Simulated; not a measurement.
C₅H₉O₃, charge -1, singlet, at a GFN2-xTB geometry (a state made from the parent by changing its charge) (a gas-phase anion, which may not be bound at this level); MP2/STO-3G.

The program was given this input:
Input:
```yaml
crystal:
  periodic: [false, false, false]
  atoms:
    - {symbol: C, position_ang: [2.76428167, 0.02032316, 0.86952861]}
    - {symbol: C, position_ang: [1.61935046, -0.12416121, -0.12695538]}
    - {symbol: O, position_ang: [1.74840559, -0.69107871, -1.19529565]}
    - {symbol: O, position_ang: [0.53081980, 0.45026855, 0.33963106]}
    - {symbol: C, position_ang: [-0.73141036, 0.25234398, -0.30773061]}
    - {symbol: C, position_ang: [-1.46598556, 1.57603375, -0.39246745]}
    - {symbol: C, position_ang: [-1.62289177, -0.78122846, 0.52706274]}
    - {symbol: O, position_ang: [-2.82637619, -0.90020259, 0.05958777]}
    - {symbol: H, position_ang: [3.71423001, -0.00073276, 0.34211685]}
    - {symbol: H, position_ang: [2.65562580, 0.94510300, 1.42887293]}
    - {symbol: H, position_ang: [2.72735988, -0.81634912, 1.56509304]}
    - {symbol: H, position_ang: [-0.56533635, -0.16719652, -1.30447630]}
    - {symbol: H, position_ang: [-1.41389722, 2.08334797, 0.56928856]}
    - {symbol: H, position_ang: [-1.06289584, 2.22800338, -1.16842192]}
    - {symbol: H, position_ang: [-2.50371578, 1.32524240, -0.60645914]}
    - {symbol: H, position_ang: [-0.99847619, -1.73438772, 0.52675964]}
    - {symbol: H, position_ang: [-1.55575428, -0.39479586, 1.59921369]}
basis:
  gaussian:
    orbitals: STO-3G
total_charge: -1
magnetization: {spin_polarized: false}
correlation: {method: mp2, electrons: outside_noble_gas}
accuracy: high
```

Question: Predict the main parts of the log of this run.

Answer: 
```
Functional definition: HF
1122 factors; integrals over basis functions are off by at most 4.7e-9 eV
mean field evaluation 1: about -11244.0008 eV, gradient 5.1e1 eV
mean field evaluation 2: about -11244.4942 eV, gradient 5.1e1 eV
mean field evaluation 4: about -11253.2787 eV, gradient 4.6e0 eV
mean field evaluation 8: about -11253.3948 eV, gradient 6.1e-2 eV
mean field -11253.38629073 eV, -413.5543183651 hartree, gradient 1.8e-8 eV, S^2 0.000000; 0 other end points of the search recorded, 0 dependent functions left out; unrestricted orbitals would lower it
mean field evaluation 16: about -11252.7319 eV, gradient 2.8e0 eV
8 core orbitals not correlated
reference -11253.38629073 eV, -413.5543183651 hartree; 24, 24 occupied and 17, 17 virtual orbitals, 1122 factors
second order -10.58590723 eV of doubles, -0.00000000 eV of singles
Total energy: -11263.97219796 eV, -413.9433432806 hartree
```
